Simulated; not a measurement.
Gas-phase electronic energies from the program, PBE0-D4/def2-TZVP geometries. CBS: MP2 limit from def2 TZ/QZ plus the TZ coupled-cluster correction, frozen cores. DFT in def2-TZVPP. Each species was taken in one conformer, which may not be the lowest.

Consider the formal exchange of groups at a B–S bond: `BSC(=C)[SiH3]` + `CC1=CS1` → `BC1=C(C)S1` + `C=C([SiH3])S`.

(1) Is it downhill or uphill in electronic energy at CCSD(T)/CBS, and by how much? (Estimate.)

(2) What do these levels give: PBE-D4, PBE0-D4, r2SCAN, HF/def2-QZVPP, MP2/CBS(def2), CCSD/CBS(def2)? (Best estimate.)

Largest T1 diagnostic among the species: 0.018.

Results:

(1) Computed: Uphill: ΔE = +36.5 kJ/mol.

(2) The program gave: PBE-D4 13.6, PBE0-D4 25.3, r2SCAN 12.7, HF/def2-QZVPP 30.4, MP2/CBS(def2) 38.2, CCSD/CBS(def2) 39.3 kJ/mol.

In def2-TZVPP, CCSD(T) changes the Hartree–Fock value by +3.7 kJ/mol (the triples alone add −2.8 kJ/mol) and MP2 changes it by +5.4 kJ/mol. From PBE to PBE0 (25 % exact exchange), in def2-TZVPP and without D4, ΔE moves by +11.9 kJ/mol.

Wall-clock times of runs on species here (8 to 12 atoms): PBE-D4/def2-TZVPP single point (4 runs), 2.1 to 4.7 s each on 2 to 4 threads; PBE0-D4/def2-TZVP vibrational analysis (3 runs), 80 s to 3.8 min each on 2 threads. They ran on Arm Neoverse V1 or Arm Neoverse V2. The hosts were shared, and the program was a development build.
